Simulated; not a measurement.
Reaction (redistribution): `CO[Si](N)(F)F` + `N[SiH](Cl)[GeH3]` → `N[Si](N)(F)F` + `CO[SiH](Cl)[GeH3]`

Gas-phase electronic energies from the program, PBE0-D4/def2-TZVP geometries. CCSD(T)/CBS is the MP2 limit (def2-TZVPP, def2-QZVPP) plus CCSD(T) − MP2 in def2-TZVPP, frozen cores. Functionals use def2-TZVPP. B3LYP here is the variant with VWN-RPA as its local correlation; programs differ in this. For Ge outer-core shells are correlated without core-valence functions, which leaves a few kJ/mol of doubt a bond. Scalar relativity is left out up to krypton. Each species was taken in one conformer, which may not be the lowest.

| level | ΔE (eV) |
| --- | --- |
| r2SCAN-D4 | 0.07 |
| B3LYP-D4 | 0.07 |
| ωB97X-V | 0.07 |
| ωB97M-V | 0.07 |
| PBE | 0.07 |
| HF/def2-TZVPP | 0.09 |
| MP2/def2-TZVPP | 0.07 |
| MP2/CBS(def2) | 0.06 |

(1) What does CCSD(T)/CBS give? (An estimate is asked.)

Largest T1 diagnostic among the species: 0.012.

Results:

(1) The calculation gave: +0.07 eV. The listed levels differ from it by 0.00, 0.00, 0.00, 0.00, 0.00, 0.02, 0.00, -0.01 eV.

CCSD(T)/CBS has its own doubt, a few kJ/mol and more with outer-core shells, so smaller differences from it don't rank the levels.

Wall-clock times of runs on species here (9 to 12 atoms): PBE0-D4/def2-TZVPP single point (4 runs), 3.2 to 13 s each on 2 to 4 threads; PBE0-D4/def2-TZVP vibrational analysis (2 runs), 2.9 to 6.4 min each on 4 threads. They ran on various AMD EPYC and Arm Neoverse processors (where recorded). Some hosts were shared with other jobs. The program was a development build.
